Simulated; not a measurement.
Species: Mn3+. Configuration: [Ne] 3p6 3d6 (not the ground configuration). All-electron calculation, non-relativistic Kohn-Sham, r2SCAN, spin-polarised, spherical densities, point nucleus; open shells are filled with parallel spins first; meta-GGA in the generalised Kohn-Sham scheme. Program: a radial shooting solver on a logarithmic mesh with Libxc functionals.

Local quantities along the radius. ELF = 1/(1 + alpha^2) is the electron localisation function; alpha = (tau - tau_W)/tau_unif compares the Pauli kinetic energy density with that of the uniform gas (summed over spins).

```
   r/bohr * ELF (the largest magnitude, 1, reaches the edge; | marks zero)
 0.004668 |                                                      *
 0.005263 |                                                      *
 0.005934 |                                                      *
  0.00669 |                                                      *
 0.007543 |                                                      *
 0.008505 |                                                      *
 0.009589 |                                                      *
  0.01081 |                                                      *
  0.01219 |                                                      *
  0.01374 |                                                      *
   0.0155 |                                                      *
  0.01747 |                                                      *
   0.0197 |                                                      *
  0.02221 |                                                      *
  0.02504 |                                                      *
  0.02824 |                                                      *
  0.03184 |                                                     *
   0.0359 |                                                     *
  0.04047 |                                                    *
  0.04563 |                                                  *
  0.05145 |                                               *
  0.05801 |                                          *
  0.06541 |                                  *
  0.07375 |                         *
  0.08315 |                  *
  0.09375 |               *
   0.1057 |               *
   0.1192 |                  *
   0.1344 |                         *
   0.1515 |                                *
   0.1708 |                                      *
   0.1926 |                                          *
   0.2172 |                                            *
   0.2448 |                                           *
   0.2761 |                                         *
   0.3113 |                                  *
   0.3509 |                       *
   0.3957 |             *
   0.4461 |          *
    0.503 |            *
   0.5672 |                  *
   0.6395 |                           *
    0.721 |                                 *
   0.8129 |                                    *
   0.9166 |                                    *
    1.033 |                                   *
    1.165 |                               *
    1.314 |                          *
    1.481 |                   *
     1.67 |            *
    1.883 |      *
    2.123 |  *
    2.394 |*
    2.699 *
    3.043 *
    3.431 *
    3.869 *
```

On this mesh the ELF has minima near r = 0.094, 0.45 bohr, which separate the shells, and maxima near 0.22 (0.81), 0.92 (0.68).

Run time: the run behind this took 0.15 s of wall time on one thread (processor not recorded).
